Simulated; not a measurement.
Reactions of C2H5AlFN, SMILES `C=C(F)[NH][AlH2]`.

Calculated with an electronic-structure code (gas phase, PBE0-D4/def2-TZVP geometries, no zero-point term in ΔE). CCSD(T)/CBS adds triple-zeta CCSD(T) − MP2 to the extrapolated MP2 energy (def2 sets, frozen cores). This one scheme is used for every species, atoms too. Functionals use def2-TZVPP. No spin–orbit coupling; open shells (•) take unrestricted orbitals. Spin–orbit coupling would lower the free atoms: a little for Al, C, F. Each species was taken in one conformer, which may not be the lowest.

| reaction | ωB97X-V (kcal/mol) | HF/CBS(def2) (kcal/mol) | r2SCAN-D4 (kcal/mol) |
| --- | --- | --- | --- |
| `C=C(F)[NH][AlH2]` + `CBC(C)F` → `CB[CH](F)[AlH2]` + `C=C(F)NC` | 35.1 | 46.8 | 32.2 |
| `C=C(F)[NH][AlH2]` + `C[SiH2][SiH](C)Cl` → `C[SiH2][SiH]([AlH2])Cl` + `C=C(F)NC` | 42.1 | 43.6 | 43.3 |
| `C=C(F)[NH][AlH2]` → `N/C=[CH]/[AlH][F]` | -39.8 | -40.8 | -41.2 |
| `C=C(F)[NH][AlH2]` + SiH₄ → `C=C([SiH3])[NH][AlH2]` + H–F | -7.0 | -2.6 | -7.1 |
| `C=C(F)[NH][AlH2]` → `N[CH]1[CH2][Al]1[F]` | -0.2 | 10.2 | -1.8 |
| `C=C(F)[NH][AlH2]` + `O[SiH3]` → `C=C(F)O[SiH3]` + `[NH2][AlH2]` | 3.9 | 3.9 | 4.5 |
| `C=C(F)[NH][AlH2]` → `FC[N]1[CH2][AlH]1` | 31.4 | 39.9 | 32.8 |
| `C=C(F)[NH][AlH2]` → Al• + 2 C• + F• + 5 H• + N• | 880.1 | 622.9 | 879.6 |
| `C=C(F)[NH][AlH2]` → `C[C]1(F)[NH][AlH]1` | 22.5 | 34.0 | 22.4 |
| `C=C(F)[NH][AlH2]` + `C[SiH2]O` → `C=C(F)O[SiH2]C` + `[NH2][AlH2]` | 2.9 | 3.3 | 3.5 |

**Question.** Give the CCSD(T)/CBS values in the same order. (Best estimate.)

**Answer.** The calculation gave: 34.7, 43.4, -43.0, -12.6, -4.2, 4.7, 31.7, 875.2, 22.1, 3.9 kcal/mol.

Largest T1 diagnostic: 0.018, for Al•.

Wall times of runs on species here (2 to 14 atoms): PBE0-D4/def2-TZVPP single point (18 runs), 0.15 to 9.5 s each on 2 to 4 threads, plus one NVIDIA H100 GPU for 2 of the runs; CCSD(T)/def2-TZVPP single point (18 runs), 0.25 s to 22 min each on 2 to 4 threads, plus one NVIDIA H100 GPU for 2 of the runs. They ran on various AMD EPYC and Arm Neoverse processors (where recorded). Some hosts and some GPUs were shared, and the program was a development build.
